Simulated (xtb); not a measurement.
Input for xtb, with hexafluoropropene set to six unpaired electrons. This septet is a highly excited state (the ground state is a singlet), and the geometry is held fixed at that of the triplet, with the C=C bond twisted and stretched, not relaxed for the septet:
```
$ xtb mol.xyz --gfn 1 --chrg 0 --uhf 6 --json

# file mol.xyz
9

F      2.24180610    -0.01504848    -0.67225413
C      1.48256483     0.21210371     0.40084165
F      1.63666190     1.47421199     0.80383342
C      0.18045076    -0.40670960     0.49176153
F     -0.01977017    -1.37904404     1.38117812
C     -1.03302769    -0.07382793    -0.35157085
F     -2.07511199     0.30564498     0.39834754
F     -0.75958953     0.91672918    -1.19651435
F     -1.44398826    -1.12353778    -1.07527882
```

**Question.** Predict the Mulliken charges in atom order from GFN1-xTB in xtb.

**Answer.** F1 -0.15, C2 0.32, F3 -0.15, C4 0.14, F5 -0.14, C6 0.50, F7 -0.17, F8 -0.18, F9 -0.17

**Question.** Estimate the dipole moment that GFN1-xTB returns for this input.

**Answer.** 0.97 D

**Question.** Estimate the total energy that GFN1-xTB returns for this input.

**Answer.** -36.0558 Eh
